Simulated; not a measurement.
Consider the redistribution: `[F][SnH]([SiH3])[Cl]` + `C[O][Ge]([F])([F])[F]` → `C[O][SnH]([F])[Cl]` + `[F][Ge]([F])([F])[SiH3]`.

Isolated molecules relaxed with PBE0-D4/def2-TZVP; ΔE leaves out vibrations. CCSD(T)/CBS is the MP2 limit (def2-TZVPP, def2-QZVPP) plus CCSD(T) − MP2 in def2-TZVPP, frozen cores. Functionals use def2-TZVPP. B3LYP here is the variant with VWN-RPA as its local correlation; programs differ in this. HSE06 is defined as in plane-wave codes. def2 core potentials past Kr. For Ge, Sn outer-core shells are correlated without core-valence functions, which leaves a few kJ/mol of doubt a bond. Scalar relativity is left out up to krypton. One conformer a species, not always the lowest.

`[F][SnH]([SiH3])[Cl]`:

Cartesian coordinates in Å:
```
F -0.063 -2.471 0.326
Sn 0.840 -0.821 -0.071
Si -0.969 0.992 -0.166
Cl 2.166 -0.440 1.801
H 1.895 -1.216 -1.348
H -1.879 0.697 -1.299
H -0.296 2.298 -0.367
H -1.694 0.960 1.125
```

`C[O][Ge]([F])([F])[F]`:

```xyz
9

C    -1.313   -0.100   -0.555
O    -0.157   -0.838   -0.167
Ge    1.214   -0.031    0.497
F     1.889    1.107   -0.578
F     2.399   -1.187    0.866
F     0.838    0.829    1.922
H    -2.034   -0.824   -0.931
H    -1.082    0.615   -1.349
H    -1.753    0.429    0.295
```

`C[O][SnH]([F])[Cl]`:

Z-matrix (Å, degrees):
```
C
O 1 1.416
H 1 1.096 2 112.1
H 1 1.092 2 107.3 3 -118.8
H 1 1.095 2 111.8 3 122.4
Sn 2 1.931 1 121.3 3 -56.3
Cl 6 2.305 2 108.8 1 50.1
F 6 1.910 2 106.4 1 -61.6
H 6 1.686 2 111.9 1 178.0
```

`[F][Ge]([F])([F])[SiH3]`:

Cartesian coordinates in Å:
```
F -0.954 2.143 0.404
Ge 0.132 0.840 0.685
F -0.097 0.427 2.339
F 1.696 1.551 0.622
Si -0.155 -0.990 -0.809
H -1.540 -1.481 -0.632
H 0.075 -0.473 -2.176
H 0.844 -2.016 -0.433
```

```
             level  ΔE (kJ/mol)  difference from CCSD(T)/CBS
       LDA (SPW92)         12.2                         -0.8
            PBE-D4          7.5                         -5.5
         revPBE-D4          7.6                         -5.4
           BLYP-D4          3.5                         -9.5
         r2SCAN-D4         15.0                          2.0
            B97M-V         12.1                         -0.9
           PBE0-D4         17.0                          4.0
          B3LYP-D4         11.4                         -1.6
        r2SCAN0-D4         22.3                          9.3
          HSE06-D4         17.5                          4.5
          BHLYP-D4         20.2                          7.2
      CAM-B3LYP-D4         12.7                         -0.3
           ωB97X-V         14.6                          1.6
           ωB97M-V         15.2                          2.2
            B2PLYP         15.5                          2.5
          PBE-QIDH         23.6                         10.6
               PBE          7.8                         -5.2
            revPBE          7.7                         -5.3
              BLYP          3.9                         -9.1
            r2SCAN         15.0                          2.0
              PBE0         17.3                          4.3
             B3LYP         11.8                         -1.2
           r2SCANh         18.2                          5.2
           r2SCAN0         22.4                          9.4
             HSE06         17.7                          4.7
         CAM-B3LYP         12.9                         -0.1
           LC-ωPBE         14.1                          1.1
      MP2/def2-SVP         27.6                         14.6
     CCSD/def2-SVP         30.3                         17.3
  CCSD(T)/def2-SVP         29.2                         16.2
     HF/def2-TZVPP         31.6                         18.6
    MP2/def2-TZVPP         23.8                         10.8
   CCSD/def2-TZVPP         24.8                         11.8
CCSD(T)/def2-TZVPP         22.2                          9.2
     HF/def2-QZVPP         30.3                         17.3
    MP2/def2-QZVPP         18.0                          5.0
SCS-MP2/def2-QZVPP         18.1                          5.1
      HF/CBS(def2)         30.2                         17.2
     MP2/CBS(def2)         14.6                          1.6
    CCSD/CBS(def2)         15.6                          2.6
       CCSD(T)/CBS         13.0                            0
```

Largest T1 diagnostic among the species: 0.014.

In def2-TZVPP, CCSD(T) changes the Hartree–Fock value by −9.4 kJ/mol (the triples alone add −2.6 kJ/mol) and MP2 changes it by −7.9 kJ/mol. From BLYP to BHLYP (50 % exact exchange), in def2-TZVPP and without D4, ΔE moves by +16.3 kJ/mol.

CCSD(T)/CBS has its own doubt, a few kJ/mol and more with outer-core shells, so smaller differences from it don't rank the levels.

Wall times of runs on species here (8 to 9 atoms): BLYP-D4/def2-TZVPP single point (4 runs), 0.95 to 12 s each on 2 to 4 threads; PBE0-D4/def2-TZVPP single point (4 runs), 1.6 to 24 s each on 2 to 4 threads; r2SCAN-D4/def2-TZVPP single point (4 runs), 2.1 to 21 s each on 2 to 4 threads; CCSD(T)/def2-SVP single point (4 runs), 2.1 to 39 s each on 2 to 4 threads; wB97M-V/def2-TZVPP single point (4 runs), 5.5 to 34 s each on 2 to 4 threads; CCSD(T)/def2-TZVPP single point (4 runs), 47 s to 2.9 min each on 2 to 4 threads, plus one NVIDIA H100 GPU for one of the runs. The processor was Arm Neoverse V1 (where recorded). Some hosts and some GPUs were shared, so the times are rough. The program was a development build.
